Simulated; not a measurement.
`CC(F)BF` + NH₃ → `CC(N)BF` + H–F  (substitution at a C–F bond)

Computed with an electronic-structure code on PBE0-D4/def2-TZVP structures; ΔE is electronic, products minus reactants. CCSD(T)/CBS adds triple-zeta CCSD(T) − MP2 to the extrapolated MP2 energy (def2 sets, frozen cores). This one scheme is used for every species. DFT in def2-TZVPP. B3LYP here is the variant with VWN-RPA as its local correlation; programs differ in this. Each species was taken in one conformer, which may not be the lowest.

`CC(F)BF`:

```xyz
10

C    -0.244    0.089   -1.156
C     0.190   -0.545    0.153
F     1.487   -1.041    0.013
B     0.111    0.445    1.372
F    -1.076    0.937    1.687
H    -0.184   -0.639   -1.967
H     0.393    0.940   -1.410
H    -1.275    0.440   -1.078
H    -0.458   -1.410    0.359
H     1.055    0.784    2.026
```

NH₃:

```xyz
4

N    -0.140   -0.106   -0.220
H     0.827   -0.407   -0.210
H    -0.136    0.906   -0.230
H    -0.550   -0.393    0.660
```

`CC(N)BF`:

Cartesian coordinates in Å:
```
C 0.637 -1.075 0.553
C 0.028 0.262 0.139
N -1.388 0.298 0.459
B 0.331 0.621 -1.349
F -0.593 1.219 -2.089
H 1.704 -1.113 0.322
H 0.521 -1.237 1.628
H 0.136 -1.898 0.039
H 0.614 1.049 0.671
H -1.851 1.088 0.029
H -1.543 0.348 1.457
H 1.403 0.438 -1.858
```

H–F:

Cartesian coordinates in Å:
```
F -0.118 -0.399 0.197
H 0.118 0.399 -0.197
```

Problem. Is it downhill or uphill in electronic energy at CCSD(T)/CBS, and by how much? (An estimate is asked.)

Solution. Computed: Downhill: ΔE = -0.14 eV.

Problem. What do these levels give: PBE-D4, PBE0-D4, B3LYP-D4, B3LYP, SCS-MP2/def2-TZVPP, HF/def2-QZVPP? (An estimate is asked.)

Solution. Computed: PBE-D4 -0.06, PBE0-D4 -0.09, B3LYP-D4 -0.01, B3LYP 0.06, SCS-MP2/def2-TZVPP -0.11, HF/def2-QZVPP 0.09 eV.

Largest T1 diagnostic among the species: 0.012.

In def2-TZVPP, CCSD(T) changes the Hartree–Fock value by −0.20 eV (the triples alone add −0.02 eV) and MP2 changes it by −0.29 eV. The D4 term adds −0.07 eV with B3LYP and −0.04 eV with PBE0; it sums over pairs of atoms, weighted by their polarisabilities, and B3LYP, whose exchange is more repulsive, gets the larger term. From PBE to PBE0 (25 % exact exchange), in def2-TZVPP and without D4, ΔE moves by −0.04 eV.

Wall times of runs on species here (2 to 12 atoms): PBE0-D4/def2-TZVPP single point (4 runs), 0.15 to 2.5 s each on 2 to 4 threads; PBE-D4/def2-TZVPP single point (4 runs), 0.2 to 2.3 s each on 2 to 4 threads; PBE0-D4/def2-TZVP vibrational analysis (2 runs), 1.2 to 7.5 s each on 2 threads; CCSD(T)/def2-QZVPP single point (2 runs), 0.75 to 10 s each on 2 threads; MP2/def2-QZVPP single point (2 runs), 14 to 23 s each on 4 threads; CCSD(T)/def2-TZVPP single point (4 runs), 0.25 s to 2.6 min each on 2 to 4 threads. They ran on various AMD EPYC and Arm Neoverse processors (where recorded). Some hosts were shared with other jobs. The program was a development build.
